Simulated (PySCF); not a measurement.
Species: C5H10F3P.
Numbering: `[CH3:1][CH2:2][PH:3][CH2:4][CH2:5][C:6]([F:7])([F:8])[F:9]` (hydrogens: H10, H11, H12 on C1; H13, H14 on C2; H15 on P3; H16, H17 on C4; H18, H19 on C5)

The same species was optimised twice, with GFN2-xTB and with PBE0-D3(BJ)/def2-SVP (PySCF), and the same property calculations (PySCF, gas phase) were run on both structures.

| coordinate | GFN2-xTB | PBE0-D3(BJ)/def2-SVP | change |
| --- | --- | --- | --- |
| P3–C4 (Å) | 1.877 | 1.870 | -0.007 |
| C6–F9 (Å) | 1.343 | 1.336 | -0.007 |
| C5–C6 (Å) | 1.513 | 1.506 | -0.007 |
| C4–C5 (Å) | 1.526 | 1.522 | -0.004 |
| C6–F8 (Å) | 1.342 | 1.339 | -0.003 |
| C6–F7 (Å) | 1.341 | 1.339 | -0.002 |
| C2–P3 (Å) | 1.865 | 1.864 | -0.001 |
| C1–C2 (Å) | 1.523 | 1.522 | -0.001 |
| P3–C4–C5 (°) | 112.5 | 115.5 | +3.0 |
| C4–C5–C6 (°) | 111.5 | 114.4 | +2.9 |
| F8–C6–F9 (°) | 106.3 | 107.4 | +1.1 |
| C2–P3–C4 (°) | 97.6 | 98.7 | +1.1 |
| C5–C6–F8 (°) | 112.8 | 111.7 | -1.1 |
| C5–C6–F9 (°) | 112.0 | 111.0 | -1.0 |
| F7–C6–F9 (°) | 106.4 | 107.3 | +0.9 |
| F7–C6–F8 (°) | 106.5 | 107.0 | +0.5 |
| C1–C2–P3–C4 (°) | -82 | -80 | +2 |
| C2–P3–C4–C5 (°) | 177 | 179 | +2 |
| P3–C4–C5–C6 (°) | 60 | 70 | +10 |
| C4–C5–C6–F7 (°) | -70 | -67 | +3 |

Rotational constants: A = 3401, B = 617.8, C = 598.1 MHz (GFN2-xTB) against A = 3367, B = 584.2, C = 566.5 MHz (PBE0-D3(BJ)/def2-SVP). Point groups within 0.08 Å: C1 and C1.

On the GFN2-xTB structure: HOMO (eV) -7.00 [PBE0/pcSseg-1]; LUMO (eV) 0.74 [PBE0/pcSseg-1]; dipole (D) 2.81 [PBE0/pcSseg-1]; GIAO shielding of C1 (ppm) 173.5 [PBE0/pcSseg-1]; GIAO shielding of C2 (ppm) 166.7 [PBE0/pcSseg-1]; GIAO shielding of P3 (ppm) 412.9 [PBE0/pcSseg-1]; GIAO shielding of C4 (ppm) 168.1 [PBE0/pcSseg-1]; GIAO shielding of C5 (ppm) 150.3 [PBE0/pcSseg-1]; GIAO shielding of C6 (ppm) 50.9 [PBE0/pcSseg-1]; GIAO shielding of F7/F8/F9 (mean) (ppm) 252.7 [PBE0/pcSseg-1].

Q: What do these properties become on the PBE0-D3(BJ)/def2-SVP structure?

A: 
```tsv
property	level	on GFN2-xTB	on PBE0-D3(BJ)/def2-SVP	change
HOMO (eV)	PBE0/pcSseg-1	-7.00	-6.92	+0.08
LUMO (eV)	PBE0/pcSseg-1	0.74	0.74	0.00
dipole (D)	PBE0/pcSseg-1	2.81	2.72	-0.09
energy, GFN2-xTB geometry as zero (kcal/mol)	PBE0/pcSseg-1	0.0	-2.0	-2.0
GIAO shielding of C1 (ppm)	PBE0/pcSseg-1	173.5	171.8	-1.7
GIAO shielding of C2 (ppm)	PBE0/pcSseg-1	166.7	166.0	-0.7
GIAO shielding of P3 (ppm)	PBE0/pcSseg-1	412.9	399.6	-13.3
GIAO shielding of C4 (ppm)	PBE0/pcSseg-1	168.1	167.4	-0.7
GIAO shielding of C5 (ppm)	PBE0/pcSseg-1	150.3	149.7	-0.6
GIAO shielding of C6 (ppm)	PBE0/pcSseg-1	50.9	52.4	+1.5
GIAO shielding of F7/F8/F9 (mean) (ppm)	PBE0/pcSseg-1	252.7	258.2	+5.5
```

The heavy atoms differ by 0.143 Å rms after alignment. Among bonds between heavy atoms P3–C4, C5–C6 and C6–F9 change most and about equally (-0.007 Å). Changes are differences of the printed values. Neither structure is proved a minimum here.

The values belong to the conformer `[CH3:1][CH2:2][PH:3][CH2:4][CH2:5][C:6]([F:7])([F:8])[F:9]`: C1–C2–P3–C4 -80°, C2–P3–C4–C5 179°, P3–C4–C5–C6 70°, C4–C5–C6–F7 -67°.

Wall-clock times with 19 atoms in the input: PBE0/pcSseg-1 NMR shielding (2 runs), 41 to 46 s each; PBE0-D3(BJ)/def2-SVP geometry optimisation, 2.3 min. They ran on one thread of Arm Neoverse V1 or Intel Xeon Platinum 8559C. The times give a sense of scale, and aren't a controlled comparison. The hosts were shared, so the times are rough.
